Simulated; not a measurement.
Several starts with the same atoms were relaxed. H8O2Si3, drawn as O[SiH2][SiH2][SiH2]O. Multiplicity 1 throughout.

Atoms are numbered as in this geometry, which each start damages in one way:

```xyz
13

O     -2.9384     0.5273     1.0461
Si    -1.5856     0.7201     0.0081
Si     0.0148    -0.7237     0.5892
Si     1.7648    -0.4521    -0.7701
O      2.3316     1.1639    -0.6577
H     -3.2783    -0.3814     0.8476
H     -1.0668     2.0907     0.1263
H     -1.9891     0.4671    -1.3832
H     -0.4947    -2.0976     0.4698
H      0.4270    -0.4656     1.9767
H      1.3501    -0.7289    -2.1532
H      2.8372    -1.3803    -0.3820
H      2.6274     1.2604     0.2824
```
Charge 0, spin multiplicity 1.

Method: PBE0/def2-TZVP, restricted.

```csv
,start,first stationary point,final structure,point group,ΔE (kcal/mol)
A,bond Si3-Si4 stretched by 0.9 A,minimum,same bonds,C1,0.0
B,bond Si3-H9 stretched by 1.4 A,minimum,same bonds,C1,0.0
C,all coordinates scaled by 0.85,minimum,same bonds,C1,0.0
D,all coordinates scaled by 1.40,minimum,same bonds,C1,0.0
E,positions of O1 and Si3 exchanged,minimum of the loosely bound pieces,complex of H4O2Si + H4Si2 (closest contact H···H 2.0 Å),C1,44.2
F,positions of Si3 and O5 exchanged,minimum of the loosely bound pieces,"complex of H6OSi3 + H2O (closest contact O···H 1.8 Å), O.O[SiH2][SiH]=[SiH2]",C1,51.9
```

ΔE is the electronic energy of the final structure above the lowest one found. Bonds are judged by distance (1.2 times the sum of covalent radii, 1.32 for bridging hydrogen, 1.5 where pieces are held stiffly; atoms across a flat four-ring of two O, N, S or halogen bridges, and doubly bridged s-block atoms, are not joined). These are local relaxations, not a global search.
E, F: Distances between the pieces and their soft modes are only loosely converged.
